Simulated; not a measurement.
Sr3+, 35 electrons, occupied as [Ar] 3d10 4s2 4p5.

Method: Dirac Kohn-Sham, PBE, spin-unpolarised, spherical densities, point nucleus; open shells are shared between the two j in proportion to 2j + 1; speed of light set to 1370.36 atomic units (10 times the physical value, a model run); computed with a radial shooting solver on a logarithmic mesh with Libxc functionals.

Energy parts (eV):
part                       energy
total                  -85204.338
kinetic                 85185.487
electron-nucleus      -202155.889
Hartree                 34555.080
exchange-correlation    -2789.016

Orbitals (lengths in bohr, moments of r in powers of bohr; <r^-3> diverges for s and p1/2; r(90%) holds 90 % of the orbital's charge):
| orbital | occ. | eigenvalue (eV) | <r^2> | r(90%) | <r^-3> |
|---|---|---|---|---|---|
| 1s1/2 | 2 | -15645.76 | 0.002161 | 0.0715 | - |
| 2s1/2 | 2 | -2115.102 | 0.03684 | 0.273 | - |
| 2p1/2 | 2 | -1929.710 | 0.02827 | 0.248 | - |
| 2p3/2 | 4 | -1929.056 | 0.02828 | 0.248 | 1660 |
| 3s1/2 | 2 | -351.4589 | 0.2903 | 0.745 | - |
| 3p1/2 | 2 | -283.6001 | 0.2950 | 0.763 | - |
| 3p3/2 | 4 | -283.5004 | 0.2951 | 0.763 | 254.4 |
| 3d3/2 | 4 | -160.7384 | 0.2993 | 0.803 | 35.25 |
| 3d5/2 | 6 | -160.7199 | 0.2994 | 0.803 | 35.24 |
| 4s1/2 | 2 | -67.4079 | 2.060 | 1.96 | - |
| 4p1/2 | 1.66667 | -50.0486 | 2.563 | 2.21 | - |
| 4p3/2 | 3.33333 | -50.0363 | 2.564 | 2.21 | 31.55 |

The highest occupied level is 4p3/2 at -50.036 eV. The density falls to 0.001 e/bohr^3 at r = 3.17 bohr.

Timing: the calculation behind this took 0.14 s (wall time) on one thread (processor not recorded).
